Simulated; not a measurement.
An input meant for the cluster LiNbO3 (charge 0, singlet; atoms displaced at random, 0.03 Å in each coordinate).

```yaml
crystal:
  periodic: [false, false, false]
  atoms:
    - {symbol: Li, position_ang: [2.125569, -1.030893, 1.706039]}
    - {symbol: Nb, position_ang: [-2.011985, 1.704833, -0.892318]}
    - {symbol: O, position_ang: [-1.081840, -2.423723, -0.817139]}
    - {symbol: O, position_ang: [1.130032, -0.684333, -2.526062]}
    - {symbol: O, position_ang: [-0.125980, 2.521676, 2.504295]}
basis:
  gaussian: {orbitals: def2-SVP, nuclear_model: gaussian}
hamiltonian: {xc: {name: SPW92}}
output: {forces: true}
```

```sh
$ dft run in.yaml --threads 4 --pin off --events-out ev --progress --plain --max-ram 3916MiB
```

Output, abridged:

```
Functional definition: SPW92
842 factors; their error is unknown
mean field evaluation 1: about -7671.9820 eV, gradient 1.6e2 eV
mean field evaluation 2: about -5708.7945 eV, gradient 2.7e2 eV
mean field evaluation 4: about -7184.2736 eV, gradient 2.4e2 eV
mean field evaluation 8: about -7682.8295 eV, gradient 1.4e2 eV
mean field evaluation 16: about -7815.4445 eV, gradient 7.8e0 eV
mean field evaluation 32: about -7816.0838 eV, gradient 2.2e-1 eV
mean field evaluation 64: about -7813.3595 eV, gradient 2.6e1 eV
mean field evaluation 96: about -7816.0453 eV, gradient 2.7e-1 eV
mean field evaluation 128: about -7814.0488 eV, gradient 1.5e1 eV
mean field evaluation 160: about -7815.2043 eV, gradient 1.6e1 eV
mean field evaluation 192: about -7815.9860 eV, gradient 9.9e-1 eV
mean field evaluation 224: about -7815.9941 eV, gradient 2.0e0 eV
mean field evaluation 256: about -7816.0240 eV, gradient 1.4e0 eV
mean field evaluation 288: about -7807.8534 eV, gradient 6.0e1 eV
mean field evaluation 320: about -7816.0515 eV, gradient 3.3e-1 eV
mean field evaluation 352: about -7814.6238 eV, gradient 2.5e1 eV
mean field evaluation 384: about -7814.6509 eV, gradient 2.4e1 eV
mean field evaluation 416: about -7815.9562 eV, gradient 2.8e-1 eV
mean field evaluation 448: about -7815.9330 eV, gradient 7.0e-1 eV
mean field -7816.05709371 eV, -287.2348002799 hartree, gradient 3.8e-7 eV, S^2 0.000000; 20 other end points of the search recorded, 0 dependent functions left out
reference -7816.05716680 eV, -287.2348029660 hartree; 20, 20 occupied and 62, 62 virtual orbitals, 842 factors
Total energy: -7816.05716680 eV, -287.2348029660 hartree
Atom 0 at     2.125569    -1.030893     1.706039 Å, force    -0.644313     0.295318    -0.529267 eV/Å
Atom 1 at    -2.011985     1.704833    -0.892318 Å, force     1.225676    -0.856107     0.884992 eV/Å
Atom 2 at    -1.081840    -2.423723    -0.817139 Å, force     0.379750     1.055257    -0.031479 eV/Å
Atom 3 at     1.130032    -0.684333    -2.526062 Å, force    -0.600934     0.052151     0.751156 eV/Å
Atom 4 at    -0.125980     2.521676     2.504295 Å, force    -0.360178    -0.546619    -1.075402 eV/Å
Dipole moment:     1.112953    -0.236588     1.173728 e Å
```

In this input the geometry is stretched to more than twice its size. Self-consistency was reached. The result belongs to that input, not to the species as meant.

In the def2 sets Nb takes a core potential; there is no spin–orbit coupling. The restricted singlet is unstable towards broken spin symmetry at other levels; at RKS LDA (SPW92)/def2-SVP this wasn't settled.

The calculation behind this (5 atoms in its input) needed 9 s (wall time) on 4 threads of Arm Neoverse V2. The host was shared with other jobs. The program was a development build.
